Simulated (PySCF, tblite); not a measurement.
Isomers of C2H10NSi4 (doublet state), one GFN2-xTB conformer each. Single-point energies are computed at B3LYP/pcH-1 (PySCF, gas phase, no added dispersion term), electronic only. GFN2-xTB treats the open shell by occupation alone, and not every SCF solution was tested for stability.

Task: Rank them by B3LYP/pcH-1 energy, lowest first (kcal/mol).
A. `[SiH2:1][N:2]([SiH3:3])[SiH2:4][C:5]#[C:6][SiH3:7]` (doublet state) with H–Si1–N2–Si3 -28° and 96°, Si1–N2–Si4–C5 -36°
B. `[SiH2:1][C:2]#[C:3][SiH2:4][N:5]([SiH3:6])[SiH3:7]` (doublet state) with C3–Si4–N5–Si6 -101°
C. `[SiH3:1][C:2]#[C:3][SiH:4][N:5]([SiH3:6])[SiH3:7]` (doublet state) with C3–Si4–N5–Si6 -88°

Result: C (0.0), A (1.5), B (2.2).

Neighbours under 5.0 kcal/mol apart ([SiH3]C#C[SiH]N([SiH3])[SiH3] and [SiH2]N([SiH3])[SiH2]C#C[SiH3]; [SiH2]N([SiH3])[SiH2]C#C[SiH3] and [SiH2]C#C[SiH2]N([SiH3])[SiH3]) can change places with a better method, another conformer or zero-point energy. GFN2-xTB itself gives, in the same order: 0.6, 4.9, 0.0. GFN2-xTB puts [SiH2]C#C[SiH2]N([SiH3])[SiH3] lowest instead; measured from each level's own lowest isomer, the values differ by up to 3.4 kcal/mol ([SiH2]N([SiH3])[SiH2]C#C[SiH3]: 4.9 against 1.5).

Task: What happens when harmonic zero-point energies from GFN2-xTB frequencies are added?

Result: 
```tsv
SMILES	ZPE (kcal/mol)	electronic (kcal/mol)	with ZPE (kcal/mol)
[SiH3]C#C[SiH]N([SiH3])[SiH3]	59.2	0.0	0.0
[SiH2]N([SiH3])[SiH2]C#C[SiH3]	59.0	1.5	1.3
[SiH2]C#C[SiH2]N([SiH3])[SiH3]	58.9	2.2	1.9
```

The zero-point energies span 0.3 kcal/mol. The order is unchanged.

Wall-clock times with 17 atoms in the input: PySCF (3 runs), 2.2 to 4.2 min each. They ran on one thread of various Arm Neoverse processors. The times give a sense of scale. The hosts were shared, so the times are rough.
